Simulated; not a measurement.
Results of a calculation; reference values are marked as such.
Valence configurations of Fl (all share [Rn]). Code: a radial shooting solver on a logarithmic mesh with Libxc functionals. Model: scalar-relativistic Kohn-Sham, PBEsol, spin-polarised, spherical densities, point nucleus; open shells are filled with parallel spins first (spin-orbit coupling, left out, can overturn this in heavy ions). Energies are relative to 5f14 6d10 7s2 7p2; eigenvalues in eV for spin up.

valence,E (eV),moment (Bohr magnetons),e(5f),e(6d),e(7p),e(7s)
5f14 6d10 7s2 7p2,0.000,2,-98.055,-17.069,-3.647,-16.059
5f14 6d10 7s1.5 7p2.5,5.822,3,-99.164,-18.150,-4.187,-17.008
5f14 6d9 7s2 7p3,14.051,4,-102.53,-20.625,-4.789,-18.500
5f14 6d8 7s2 7p4,31.644,4,-107.26,-24.262,-5.642,-20.758
5f13.5 6d10 7s2 7p2.5,48.456,3,-104.01,-19.376,-4.235,-17.399
5f13 6d10 7s2 7p3,99.386,4,-110.01,-21.695,-4.800,-18.714

A standard periodic table (an extrapolation for this element) lists [Rn] 5f14 6d10 7s2 7p2 as the ground configuration; this level of theory agrees among the configurations tried. The energies are those of spherical high-spin densities, not of single terms.

Time and hardware: 6 timed runs behind this took 0.45 to 0.47 s of wall time each (median 0.46 s), on one thread (processor not recorded).
